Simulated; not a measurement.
A geometry optimisation was started from the structure below. [GeH3]+ (intended: bonds Ge1–H2, Ge1–H3, Ge1–H4), all coordinates scaled by 1.25.

```xyz
4

Ge    -0.0006     0.0000     0.0003
H     -1.1098    -1.5625     0.0099
H     -0.7977     1.7429    -0.0126
H      1.9082    -0.1805     0.0024
```
Charge +1, spin multiplicity 1.

Problem. Describe the outcome of relaxing it with frozen-core CCSD(T)/def2-TZVP, restricted.

Solution. After 5 energy evaluations the energy has fallen by 236.8 kJ/mol and the intended bonds are there. Against the start: Newly counted as bonds: Ge1–H2 (1.92 → 1.52 Å), Ge1–H3 (1.92 → 1.52 Å), Ge1–H4 (1.92 → 1.52 Å). The end point (D3h): minimum.

Final geometry:
```xyz
4

Ge     0.0000     0.0000     0.0000
H     -0.8798    -1.2383     0.0079
H     -0.6323     1.3811    -0.0099
H      1.5122    -0.1429     0.0020
```

Bonds are judged by distance (1.2 times the sum of covalent radii, 1.32 for bridging hydrogen, 1.5 where pieces are held stiffly; atoms across a flat four-ring of two O, N, S or halogen bridges, and doubly bridged s-block atoms, are not joined).
